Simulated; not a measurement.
Problem. Name a neutral molecule of C, Ga, O and H with vertical ionisation energy (CCSD(T)/def2-TZVPP) between 10.15 and 10.45 eV and size of the dipole moment (ωB97M-V/def2-TZVPP) between 0.00 and 0.30 D (PBE0-D4/def2-TZVP geometry).

Solution. `C[O][Ga]([O]C)[O]C` (10.27 eV, 0.00 D). Other molecules can fit too; these were computed, each in one conformer that needn't be the lowest.

Wall time of a run on this molecule: PBE0-D4/def2-TZVP vibrational analysis, 2.2 min. It ran on one NVIDIA H100 GPU, with 2 threads of AMD EPYC 7R13. Shared host and GPU; development build.
